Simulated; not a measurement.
Values are calculated unless marked as measured or tabulated.
Species: the berkelium ion Bk3+. Configuration: [Rn] 5f8. Code: a radial shooting solver on a logarithmic mesh with Libxc functionals. Model: Dirac Kohn-Sham, PBE, spin-unpolarised, spherical densities, point nucleus; open shells fill j = l - 1/2 first.

Unscreened Slater integrals over Kohn-Sham orbitals (cm^-1). Large and small components are both included. Empty in this configuration: 6d3/2.

| integral | value |
|---|---|
| F0(5f7/2,5f7/2) | 169090 |
| F2(5f7/2,5f7/2) | 83496 |
| F4(5f7/2,5f7/2) | 54310 |
| F6(5f7/2,5f7/2) | 39795 |
| F0(5f7/2,5f5/2) | 171360 |
| F2(5f7/2,5f5/2) | 84675 |
| F4(5f7/2,5f5/2) | 55110 |
| G2(5f7/2,5f5/2) | 84554 |
| G4(5f7/2,5f5/2) | 55046 |
| G6(5f7/2,5f5/2) | 40351 |
| F0(5f7/2,6p3/2) | 132360 |
| F2(5f7/2,6p3/2) | 57716 |
| G2(5f7/2,6p3/2) | 37136 |
| G4(5f7/2,6p3/2) | 27523 |
| F0(5f7/2,6p1/2) | 146990 |
| G4(5f7/2,6p1/2) | 37210 |
| F0(5f7/2,6d3/2) | 103250 |
| F2(5f7/2,6d3/2) | 35567 |
| G3(5f7/2,6d3/2) | 15904 |
| G5(5f7/2,6d3/2) | 11984 |
| F0(5f5/2,5f5/2) | 173730 |
| F2(5f5/2,5f5/2) | 85966 |
| F4(5f5/2,5f5/2) | 56002 |
| F0(5f5/2,6p3/2) | 133320 |
| F2(5f5/2,6p3/2) | 57190 |
| G2(5f5/2,6p3/2) | 35602 |
| G4(5f5/2,6p3/2) | 26568 |
| F0(5f5/2,6p1/2) | 148330 |
| G2(5f5/2,6p1/2) | 50175 |
| F0(5f5/2,6d3/2) | 103700 |
| F2(5f5/2,6d3/2) | 34823 |
| G1(5f5/2,6d3/2) | 19695 |
| G3(5f5/2,6d3/2) | 14974 |
| F0(6p3/2,6p3/2) | 116680 |
| F2(6p3/2,6p3/2) | 64016 |
| F0(6p3/2,6p1/2) | 124620 |
| G2(6p3/2,6p1/2) | 63346 |
| F0(6p3/2,6d3/2) | 96393 |
| F2(6p3/2,6d3/2) | 48191 |
| G1(6p3/2,6d3/2) | 55996 |
| G3(6p3/2,6d3/2) | 35073 |
| F0(6p1/2,6p1/2) | 135340 |
| F0(6p1/2,6d3/2) | 100070 |
| G1(6p1/2,6d3/2) | 43484 |
| F0(6d3/2,6d3/2) | 84852 |
| F2(6d3/2,6d3/2) | 45657 |

The run behind this took 0.22 s of wall time on one thread of Arm Neoverse V2. The host was shared with other jobs, which can slow a run.
